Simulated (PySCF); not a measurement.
AlAsFH5, neutral, multiplicity 1. Atoms are numbered in the order given.

```xyz
8

Al    -0.6136    -1.5395     0.0000
H     -1.3601    -1.5983     1.3976
H     -1.3601    -1.5983    -1.3976
F      1.0082    -2.0057     0.0000
As     0.0260     1.0860     0.0000
H      0.8811     1.6098     1.1355
H      0.8811     1.6098    -1.1355
H     -0.9974     2.2046     0.0000
```

The structure is a stationary point at B3LYP-D3(BJ)/def2-SVP.

Method: M06-2X/def2-TZVPD run with PySCF.

Isolated molecule, no solvent.

* **total energy**: -2581.20462 hartree
* **point group**: Cs
* **highest occupied level**: -9.23 eV
* **lowest empty level**: -0.11 eV
* **orbital gap**: 9.13 eV
* **dipole moment**: 0.880 e·Å
* **quadrupole, principal values (traceless, Buckingham form, about the centre of nuclear charge)**: -3.65, -0.03, 3.68 D·Å
* **mean static polarisability**: 63.6 bohr³ (9.42 Å³)
* **polarisability, principal values**: 55.6, 60.0, 75.1 bohr³
